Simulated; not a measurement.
Species: neutral potassium. Configuration: [Ne] 3p6 4s1 5s2 (not the ground configuration).

Calculated with a radial shooting solver on a logarithmic mesh with Libxc functionals: non-relativistic Kohn-Sham, exchange-only B88, spin-polarised, spherical densities, point nucleus; open shells are filled with parallel spins first.

Energy parts (hartree):
| part | energy |
|---|---|
| total | -595.95710 |
| kinetic | 595.95752 |
| electron-nucleus | -1401.94351 |
| Hartree | 241.79467 |
| exchange | -31.76579 |

Orbitals (lengths in bohr, moments of r in powers of bohr; <r^-3> diverges for s and p1/2):
| orbital | occ. | eigenvalue (hartree) | <1/r> | <r> | <r^-3> |
|---|---|---|---|---|---|
| 1s up | 1 | -129.8434 | 18.54 | 0.08154 | - |
| 1s down | 1 | -129.8418 | 18.54 | 0.08154 | - |
| 2s up | 1 | -13.81253 | 3.767 | 0.3898 | - |
| 2s down | 1 | -13.81052 | 3.767 | 0.3898 | - |
| 2p up | 3 | -11.22949 | 3.694 | 0.3508 | 152.6 |
| 2p down | 3 | -11.22759 | 3.694 | 0.3508 | 152.6 |
| 3p up | 3 | -1.38480 | 1.044 | 1.308 | 17.30 |
| 3p down | 3 | -1.37669 | 1.049 | 1.300 | 17.42 |
| 4s up | 1 | -0.34184 | 0.4052 | 3.278 | - |
| 4s down | 0 | -0.26681 | 0.4110 | 3.302 | - |
| 5s up | 1 | -0.06029 | 0.1617 | 7.946 | - |
| 5s down | 1 | -0.05927 | 0.1587 | 8.121 | - |

The highest occupied level is 5s down at -1.613 eV. The configuration is held as typed, so some empty levels lie below it. Virial ratio -V/T = 2.00000. The electron density at the nucleus is 4511 e/bohr^3.

The run behind this took 0.21 s of wall time on one thread (processor not recorded).
